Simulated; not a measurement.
Problem. These are the eigenvalues of the occupied orbitals of an atom or ion with whole-number occupations (hartree). All-electron calculation, Dirac Kohn-Sham, PBE, spin-unpolarised, spherical densities, point nucleus. Program: a radial shooting solver on a logarithmic mesh with Libxc functionals.

1s1/2: -6915.160
2s1/2: -1399.157
2p1/2: -1354.296
2p3/2: -973.7194
3s1/2: -373.5882
3p1/2: -353.8220
3p3/2: -261.9549
3d3/2: -234.2930
3d5/2: -218.5224
4s1/2: -106.1250
4p1/2: -96.88889
4p3/2: -70.81941
4d3/2: -57.41471
4d5/2: -53.19257
4f5/2: -35.59403
4f7/2: -34.35701
5s1/2: -27.31338
5p1/2: -23.29663
5p3/2: -15.88561
5d3/2: -10.30174
5d5/2: -9.24968
6s1/2: -4.84911
6p1/2: -3.43337
5f5/2: -2.68892
5f7/2: -2.46977
6p3/2: -1.89882
6d3/2: -0.37222
7s1/2: -0.33852
6d5/2: -0.25924

Which element is it, and in what charge state? The configuration may be excited. Open shells, if any, fill j = l - 1/2 first.

Solution. Z = 111, roentgenium, charge 0: Rg in [Rn] 5f13 6d10 7s2. The list shows which subshells hold electrons but not how many an open one holds; the 1s level, -6915.2 hartree, gives Z - s = 117.6 by -(Z - s)^2/2, which with screening and relativity narrows Z to a few neighbours, and the depths of the outer levels then fix element, charge and occupations together.

Time and hardware: the calculation behind this took 0.18 s (wall time) on one thread (processor not recorded).
